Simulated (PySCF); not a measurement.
H9Si4, charge +1, singlet, at a GFN2-xTB geometry (a state made from the parent by changing its charge). Base run: HF/6-31G (PySCF).

The PySCF input:
```python
from pyscf import gto, scf

mol = gto.M(
    atom='''
Si   -0.680830    2.288759   -0.024943
Si   -0.003416   -0.000276    0.006874
Si    2.289218   -0.559697    0.367012
Si   -1.607299   -1.730174   -0.345911
H    -0.053327    2.901158   -1.196595
H    -0.211639    2.904555    1.216911
H    -2.140147    2.360888   -0.120085
H     3.100395    0.266492   -0.527761
H     2.488317   -1.981716    0.080275
H     2.574583   -0.265894    1.771849
H    -1.136565   -2.952002    0.308225
H    -1.700609   -1.908649   -1.795055
H    -2.888426   -1.305401    0.219791
''',
    basis='6-31g',
    charge=1,
    spin=0,
    verbose=3,
)

mf = scf.RHF(mol)
mf.kernel()
mo_i, mo_e, stable_i, stable_e = mf.stability(internal=True, external=True, return_status=True, nroots=6, tol=1e-6)
print('internally stable:', stable_i, ' externally stable:', stable_e)
if not stable_e:
    umf = mf.to_uhf() if not hasattr(mf, 'xc') else mf.to_uks()
    umf.scf_summary = {}
    umf.kernel(umf.make_rdm1(mo_e, umf.mo_occ))
```

The bond that is stretched is that between atoms 5 and 1. A test that says stable can miss a lower solution.

Each row names what was changed in the base input (with any setting that the change needs).

```tsv
change	ΔE vs base (eV)	<S^2>	E after following the instability (Eh)	<S^2> there	HOMO-LUMO gap (eV)	stability test says
base	0.00	0.000	-	-	9.72	stable
bond × 1.25	0.71	0.000	-	-	9.55	stable
bond × 1.5	2.02	0.000	-1160.38282	0.35	8.79	external instability
bond × 1.8	3.51	0.000	-1160.36180	0.81	7.52	external instability
bond × 2.2	5.05	0.000	-1160.35495	0.98	6.02	external instability
bond × 3.0	6.78	0.000	-1160.35316	1.02	3.79	external instability
```

Where a bond breaks into two radicals, a solution with restricted orbitals usually stops being the lowest and lies too high; an unrestricted one lies lower at the price of spin contamination, which <S^2> shows.
